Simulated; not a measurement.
All-electron atom: Th I in [Rn] 6d1 7s2 7p1 (not the ground configuration).

All-electron calculation, scalar-relativistic Kohn-Sham, SCAN, spin-polarised, spherical densities, finite nucleus; open shells are filled with parallel spins first (spin-orbit coupling, left out, can overturn this in heavy ions); meta-GGA in the generalised Kohn-Sham scheme; Fermi nuclear charge, rms radius 5.7848 fm. Program: a radial shooting solver on a logarithmic mesh with Libxc functionals.

Energy parts (hartree):
total: -26437.4145
kinetic: 30784.5242
electron-nucleus: -66631.9580
Hartree: 9864.8179
exchange-correlation: -454.7986

Orbitals (lengths in bohr, moments of r in powers of bohr):
| orbital | occ. | eigenvalue (hartree) | <1/r> |
|---|---|---|---|
| 1s up | 1 | -4043.687 | 117.9 |
| 1s down | 1 | -4043.687 | 117.9 |
| 2s up | 1 | -751.2542 | 27.81 |
| 2s down | 1 | -751.2538 | 27.81 |
| 2p up | 3 | -628.9349 | 23.49 |
| 2p down | 3 | -628.9344 | 23.49 |
| 3s up | 1 | -188.9454 | 10.27 |
| 3s down | 1 | -188.9451 | 10.27 |
| 3p up | 3 | -154.6357 | 9.050 |
| 3p down | 3 | -154.6354 | 9.050 |
| 3d up | 5 | -123.6904 | 8.409 |
| 3d down | 5 | -123.6899 | 8.409 |
| 4s up | 1 | -47.87699 | 4.468 |
| 4s down | 1 | -47.87632 | 4.468 |
| 4p up | 3 | -36.61284 | 3.957 |
| 4p down | 3 | -36.61225 | 3.957 |
| 4d up | 5 | -24.85356 | 3.572 |
| 4d down | 5 | -24.85278 | 3.572 |
| 4f up | 7 | -12.31101 | 3.220 |
| 4f down | 7 | -12.31007 | 3.220 |
| 5s up | 1 | -10.64303 | 1.986 |
| 5s down | 1 | -10.64031 | 1.986 |
| 5p up | 3 | -7.22005 | 1.722 |
| 5p down | 3 | -7.21659 | 1.722 |
| 5d up | 5 | -3.48911 | 1.420 |
| 5d down | 5 | -3.48330 | 1.421 |
| 6s down | 1 | -1.80680 | 0.8531 |
| 6s up | 1 | -1.80161 | 0.8556 |
| 6p up | 3 | -0.96401 | 0.6870 |
| 6p down | 3 | -0.96058 | 0.6952 |
| 7s up | 1 | -0.23009 | 0.3336 |
| 7s down | 1 | -0.19253 | 0.3151 |
| 6d up | 1 | -0.19176 | 0.4332 |
| 7p up | 1 | -0.08268 | 0.2324 |

The highest occupied level is 7p up at -2.250 eV. The density falls to 0.001 e/bohr^3 at r = 5.74 bohr. The spin density at the nucleus is 36.39 e/bohr^3 (1s 0.03, 2s -0.02, 3s 0.09, 4s 0.71, 5s -0.78, 6s 10.22, 7s 26.14). Spin moment in Bohr magnetons: 2. The electron density at the nucleus is 5.726e+06 e/bohr^3 (large components only). Summed over all electrons, <r^2> = 126.6 bohr^2, which gives a Langevin (diamagnetic) susceptibility term of -100 x 10^-6 cm^3/mol.

Empty levels of this run are not shown, since the potential may be unsettled where no density lies.

The calculation behind this took 0.43 s of wall time on one thread (processor not recorded).
